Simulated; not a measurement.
Hs13+, 95 electrons, occupied as [Rn] 5f9.

Method: scalar-relativistic Kohn-Sham, LDA (Slater exchange, VWN5 correlation), spin-polarised, spherical densities, finite nucleus; open shells are filled with parallel spins first (spin-orbit coupling, left out, can overturn this in heavy ions); Fermi nuclear charge, rms radius 5.97 fm (estimated from 0.836 A^(1/3) + 0.57 fm); computed with a radial shooting solver on a logarithmic mesh with Libxc functionals.

Energy parts (hartree):
part                        energy
total                  -42452.5568
kinetic                 54516.3878
electron-nucleus      -110787.5669
Hartree                 14424.6935
exchange-correlation     -606.0711

Orbitals (lengths in bohr, moments of r in powers of bohr; r(90%) holds 90 % of the orbital's charge):
orbital,occ.,eigenvalue (hartree),<r^2>,<r>,r(90%)
1s up,1,-6403.687,0.0001600,0.01052,0.0199
1s down,1,-6403.687,0.0001600,0.01052,0.0199
2s up,1,-1288.000,0.002337,0.04411,0.0696
2s down,1,-1287.996,0.002337,0.04411,0.0696
2p up,3,-995.1205,0.002342,0.04360,0.0717
2p down,3,-995.1168,0.002342,0.04360,0.0717
3s up,1,-348.4311,0.01513,0.1147,0.169
3s down,1,-348.3830,0.01512,0.1147,0.169
3p up,3,-269.8321,0.01765,0.1232,0.185
3p down,3,-269.7801,0.01764,0.1232,0.185
3d up,5,-218.2006,0.01498,0.1133,0.175
3d down,5,-218.1571,0.01498,0.1133,0.175
4s up,1,-103.9223,0.06773,0.2449,0.350
4s down,1,-103.8868,0.06773,0.2449,0.350
4p up,3,-78.41569,0.08397,0.2720,0.392
4p down,3,-78.38261,0.08394,0.2719,0.392
4d up,5,-58.75670,0.09046,0.2807,0.413
4d down,5,-58.71998,0.09039,0.2806,0.413
4f up,7,-39.96223,0.08256,0.2674,0.407
4f down,7,-39.91219,0.08249,0.2674,0.407
5s up,1,-32.65142,0.2628,0.4850,0.681
5s down,1,-32.51976,0.2623,0.4844,0.681
5p up,3,-24.14639,0.3444,0.5543,0.783
5p down,3,-23.99141,0.3439,0.5538,0.783
5d up,5,-16.99366,0.4370,0.6220,0.893
5d down,5,-16.83161,0.4372,0.6220,0.893
5f up,7,-10.28073,0.6055,0.7262,1.08
5f down,2,-10.12561,0.6104,0.7288,1.08
6s up,1,-12.01237,1.001,0.9500,1.32
6s down,1,-11.90114,1.009,0.9541,1.33
6p up,3,-9.37850,1.371,1.112,1.55
6p down,3,-9.30052,1.386,1.118,1.56

The highest occupied level is 6p down at -253.08 eV. Spin moment in Bohr magnetons: 5. The density falls to 0.001 e/bohr^3 at r = 2.31 bohr. Summed over all electrons, <r^2> = 25.71 bohr^2, which gives a Langevin (diamagnetic) susceptibility term of -20.4 x 10^-6 cm^3/mol. The electron density at the nucleus is 2.807e+07 e/bohr^3 (large components only). For comparison, the ionisation energy in NIST's Atomic Spectra Database is 285 eV (theoretical). In exact Kohn-Sham theory the highest level is minus the ionisation energy, but local and semilocal functionals leave it too shallow, through self-interaction and a potential that decays too fast; potentials with the right tail come closer.

The calculation behind this took 0.35 s on one thread (processor not recorded).
